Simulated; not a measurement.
Reactions of F2H4O2Si2 (`O[SiH2]O[SiH](F)F`).

Program: an electronic-structure code. Geometries: PBE0-D4/def2-TZVP. ΔE: electronic, gas phase. CCSD(T)/CBS adds triple-zeta CCSD(T) − MP2 to the extrapolated MP2 energy (def2 sets, frozen cores). This one scheme is used for every species. DFT in def2-TZVPP. B3LYP here is the variant with VWN-RPA as its local correlation; programs differ in this. For Ge outer-core shells are correlated without core-valence functions, which leaves a few kJ/mol of doubt a bond. Scalar relativity is left out up to krypton. One conformer a species, not always the lowest.

```json
{"reaction": "`O[SiH2]O[SiH](F)F` + `[NH2][GeH2][OH]` → `O[SiH2][NH][GeH2][OH]` + `O[SiH](F)F`", "PBE-D4 (kJ/mol)": "33", "B3LYP-D4 (kJ/mol)": "41", "CCSD(T)/CBS(def2) (kJ/mol)": "40"}
{"reaction": "`O[SiH2]O[SiH](F)F` + `[OH][AlH2]` → `O[SiH2][O][AlH2]` + `O[SiH](F)F`", "PBE-D4 (kJ/mol)": "-5", "B3LYP-D4 (kJ/mol)": "-4", "CCSD(T)/CBS(def2) (kJ/mol)": "-5"}
{"reaction": "`O[SiH2]O[SiH](F)F` + `O[SiH](Cl)Cl` → `O[SiH2]O[SiH](Cl)Cl` + `O[SiH](F)F`", "PBE-D4 (kJ/mol)": "-2", "B3LYP-D4 (kJ/mol)": "-2", "CCSD(T)/CBS(def2) (kJ/mol)": "-2"}
{"reaction": "`O[SiH2]O[SiH](F)F` → `O[SiH](F)F` + `O[SiH]`", "PBE-D4 (kJ/mol)": "292", "B3LYP-D4 (kJ/mol)": "307", "CCSD(T)/CBS(def2) (kJ/mol)": "313"}
{"reaction": "`O[SiH2]O[SiH](F)F` + `C=C` → `C=C[SiH2]O[SiH](F)F` + H₂O", "PBE-D4 (kJ/mol)": "91", "B3LYP-D4 (kJ/mol)": "101", "CCSD(T)/CBS(def2) (kJ/mol)": "100"}
{"reaction": "`O[SiH2]O[SiH](F)F` → `O[SiH](O)[SiH](F)F`", "PBE-D4 (kJ/mol)": "138", "B3LYP-D4 (kJ/mol)": "164", "CCSD(T)/CBS(def2) (kJ/mol)": "170"}
{"reaction": "`O[SiH2]O[SiH](F)F` → `O[Si@H](F)[Si@H](O)F`", "PBE-D4 (kJ/mol)": "133", "B3LYP-D4 (kJ/mol)": "161", "CCSD(T)/CBS(def2) (kJ/mol)": "168"}
{"reaction": "`O[SiH2]O[SiH](F)F` + `OC[NH][GeH3]` → `F[SiH](F)[NH][GeH3]` + `OCO[SiH2]O`", "PBE-D4 (kJ/mol)": "45", "B3LYP-D4 (kJ/mol)": "51", "CCSD(T)/CBS(def2) (kJ/mol)": "54"}
{"reaction": "`O[SiH2]O[SiH](F)F` + `C=C[SiH2]O` → `C=C[SiH2]O[SiH](F)F` + `O[SiH2]O`", "PBE-D4 (kJ/mol)": "-7", "B3LYP-D4 (kJ/mol)": "-7", "CCSD(T)/CBS(def2) (kJ/mol)": "-6"}
{"reaction": "`O[SiH2]O[SiH](F)F` + `O[SiH2]F` → `F[SiH2]O[SiH](F)F` + `O[SiH2]O`", "PBE-D4 (kJ/mol)": "2", "B3LYP-D4 (kJ/mol)": "2", "CCSD(T)/CBS(def2) (kJ/mol)": "1"}
```

Largest T1 diagnostic: 0.016, for `O[SiH]`.

Wall times of runs on species here (3 to 13 atoms): PBE-D4/def2-TZVPP single point (21 runs), 0.25 to 10 s each on 2 to 4 threads, plus one NVIDIA H100 GPU for 3 of the runs; B3LYP-D4/def2-TZVPP single point (21 runs), 0.25 to 9.5 s each on 2 to 4 threads, plus one NVIDIA H100 GPU for 3 of the runs; CCSD(T)/def2-TZVPP single point (21 runs), 0.3 s to 3.8 min each on 2 to 4 threads, plus one NVIDIA H100 GPU for 5 of the runs; PBE0-D4/def2-TZVP vibrational analysis (12 runs), 0.8 s to 4 min each on 2 to 4 threads. They ran on various AMD EPYC, Arm Neoverse and Intel Xeon processors (where recorded). Some hosts and some GPUs were shared, and the program was a development build.
